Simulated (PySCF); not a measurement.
C₃H₁₀B₂FN.
SMILES: `BN(CC)CBF`

Torsions of this conformer, `[BH2:1][N:2]([CH2:3][CH3:4])[CH2:5][BH:6][F:7]`: B1–N2–C3–C4 104°, B1–N2–C5–B6 37°, N2–C5–B6–F7 -144°.

The closed-shell ground state was solved at several levels (PySCF, density fitting, gas phase, non-relativistic). The structure is a single GFN2-xTB conformer in the gas phase; no vibrational or solvent corrections.

```tsv
level	basis functions	HOMO (eV)	LUMO (eV)	gap (eV)	dipole (D)
B3LYP/pcJ-1	289	-7.27	-0.85	6.42	2.47
PBE0/pcSseg-1	169	-7.50	-0.61	6.89	2.48
```

(1) Estimate the row for CAM-B3LYP/def2-SVPD, a basis of 223 functions; the other rows only guide the guess.

(2) Over all these levels, which gives the widest orbital gap and which the narrowest?

(3) How far do the dipole and the HOMO energy spread over the levels?

Results:

(1) HOMO -8.89 eV, LUMO 0.42 eV, gap 9.31 eV, dipole 2.41 D.

(2) CAM-B3LYP/def2-SVPD (range-separated hybrid) has the widest, 9.31 eV, and B3LYP/pcJ-1 (global hybrid, 20 % exact exchange) the narrowest, 6.42 eV. Functional and basis both differ between the two, so the spread mixes both effects.

(3) The dipole runs from 2.41 to 2.48 D (mean 2.45 D) and the HOMO from -8.89 to -7.27 eV.

Wall-clock times with 17 atoms in the input: PBE0/pcSseg-1 NMR shielding, 37 s; TDDFT CAM-B3LYP/def2-SVPD, 88 s; B3LYP/pcJ-1 indirect spin-spin coupling, 2.8 min. They ran on one thread of Arm Neoverse N1. Each time covers all that its run computed. The hosts were shared with other jobs, which can slow a run.
